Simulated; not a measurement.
`[CH3][SnH]([AlH2])[SiH3]` + HCl → `[CH3][SnH]([SiH3])[Cl]` + `[AlH3]` at 500 K and 1 bar (cleavage of the Sn–Al bond).

Program: an electronic-structure code. Geometries: PBE0-D4/def2-TZVP. ΔE: electronic, gas phase. CCSD(T)/CBS adds triple-zeta CCSD(T) − MP2 to the extrapolated MP2 energy (def2 sets, frozen cores). This one scheme is used for every species. def2 core potentials past Kr. For Sn outer-core shells are correlated without core-valence functions, which leaves a few kJ/mol of doubt a bond.

| species | CCSD(T)/CBS energy (Eh) | H − E (kJ/mol) | S (J/(mol·K)) |
| --- | --- | --- | --- |
| `[CH3][SnH]([AlH2])[SiH3]` | -788.57268 | 276.6 | 521.9 |
| HCl | -460.38127 | 32.5 | 201.9 |
| `[CH3][SnH]([SiH3])[Cl]` | -1005.19396 | 235.2 | 473.0 |
| `[AlH3]` | -243.78045 | 68.7 | 232.2 |

H − E and S are ideal-gas, rigid-rotor, harmonic terms from PBE0-D4/def2-TZVP, for one conformer and one mirror image of each species. 1 Eh = 2625.50 kJ/mol, R = 8.31446 J/(mol·K).

By hand: ΔE, ΔH, ΔS and ΔG.

ΔE = (-1005.19396) + (-243.78045) − (-788.57268) − (-460.38127) = -0.02046 Eh = -53.7 kJ/mol. Δ(H − E) = 235.2 + 68.7 − 276.6 − 32.5 = -5.2, so ΔH = -58.9 kJ/mol. ΔS = 473.0 + 232.2 − 521.9 − 201.9 = -18.6 J/(mol·K). ΔG = -58.9 − 500 × (-18.6)/1000 = -49.6 kJ/mol.

By hand: the equilibrium constant, and the temperature at which ΔG would vanish if ΔH and ΔS stayed fixed.

log₁₀ K = −ΔG/(RT ln 10) = 5.2. ΔG = 0 at ΔH/ΔS = 3167 K, far beyond where these terms or the molecules hold.

ΔH outweighs TΔS. A doubt of 5 kJ/mol in ΔE shifts log₁₀ K by 0.5 here. Other conformers and mirror images would add mixing entropy, several J/(mol·K) or more a flexible species. Modes under 60 cm⁻¹, often nearly free rotors, make the harmonic entropy too high. These are equilibria of isolated gas molecules and say nothing of rates. Largest T1 diagnostic: 0.012 (customary marks: 0.02 for closed shells, 0.045 for open ones).

Wall-clock times of runs on species here (2 to 13 atoms): PBE0-D4/def2-TZVP relaxation (4 runs), 0.65 to 50 s each; PBE0-D4/def2-TZVP vibrational analysis (4 runs), 1.5 s to 3.9 min each. They ran on 2 to 4 threads of Intel Xeon Platinum 8488C (where recorded). Some hosts were shared with other jobs. The program was a development build.
